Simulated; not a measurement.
Results of a calculation; reference values are marked as such.
Species: H I. Configuration: 2p1 (not the ground configuration).

Code: a radial shooting solver on a logarithmic mesh with Libxc functionals. Model: scalar-relativistic Kohn-Sham, SOGGA, spin-polarised, spherical densities, point nucleus; open shells are filled with parallel spins first.

Energy parts (hartree):
total: -0.12464
kinetic: 0.12102
electron-nucleus: -0.24584
Hartree: 0.09007
exchange-correlation: -0.08989

Orbitals (lengths in bohr, moments of r in powers of bohr; <r^-3> diverges for s and p1/2; r(max) is where P^2 peaks; r(90%) holds 90 % of the orbital's charge):
orbital  occ.  eigenvalue (hartree)  r(90%)   <r^-3>  r(max)  <r^2>
1s up       0              -0.39626    2.83        -   1.097  3.395
2p up       1              -0.06186    7.99  0.03821   4.150  30.41

The highest occupied level is 2p up at -1.683 eV. The configuration is held as typed, so some empty levels lie below it. Summed over all electrons, <r^2> = 30.41 bohr^2, which gives a Langevin (diamagnetic) susceptibility term of -24.1 x 10^-6 cm^3/mol.

Run time: the calculation behind this took 0.05 s of wall time on one thread (processor not recorded).
